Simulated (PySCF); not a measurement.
An unknown gives this computed stick spectrum. Method used: TDDFT PBE0/def2-SVPD, vertical, gas phase, core orbitals frozen in the response (PySCF). Geometries: PBE0-D3(BJ)/def2-SVP, one conformer each.

```tsv
state	E (eV)	f	main configurations (H = HOMO, L = LUMO)
S1	4.43	0.0002	H→L (98%)
S2	5.84	0.0001	H-1→L (98%)
S3	6.68	0.024	H-2→L (76%), H-3→L (21%)
S4	6.84	0.0024	H→L+1 (80%), H-3→L (11%), H→L+2 (9%)
S5	7.00	0.195	H-3→L (65%), H-2→L (22%), H→L+1 (10%)
S6	7.25	0.0096	H→L+2 (84%)
S7	7.36	0.0015	H-4→L (86%)
S8	7.55	0.013	H→L+3 (90%)
S9	7.66	0.036	H→L+4 (93%)
S10	8.01	0.049	H→L+5 (78%), H-5→L (15%)
```

Question: Which structure fits? All have the formula C4H7B.
A. `B[C@@H]1CC1=C`
B. `CBC#CC`
C. `B[C@H]1[C@H]2C[C@@H]12`

Answer: C. Its S1 lies at 4.43 eV; the nearest of the others has S1 at 3.98 eV. S1 is HOMO→LUMO (98%). Löwdin shares by element: HOMO carbon 76% (atoms not listed hold the other 24%); LUMO boron 53%, hydrogen 20% or more, carbon 12% or more (atoms not listed hold the other 15%). At the same level the other candidates give, for their lowest levels:
- `B[C@@H]1CC1=C`: 5.30 eV (f 0.050); 5.77 eV (f 0.000); 6.09 eV (f 0.041); 6.72 eV (f 0.013); 6.83 eV (f 0.056); T1 4.15 eV; HOMO -7.68, LUMO -1.21 eV
- `CBC#CC`: 3.98 eV (f 0.000); 5.44 eV (f 0.138); 6.15 eV (f 0.003); 6.74 eV (f 0.006); 6.76 eV (f 0.030); T1 3.65 eV; HOMO -7.32, LUMO -1.57 eV
Triplets come from the Tamm–Dancoff approximation.

Cost: 3 timed runs behind this (TDDFT PBE0/def2-SVPD; inputs of 12 atoms) needed 48 to 94 s of wall time each, on one thread of Arm Neoverse N1 (where recorded). Some hosts were shared with other jobs, which can slow a run.
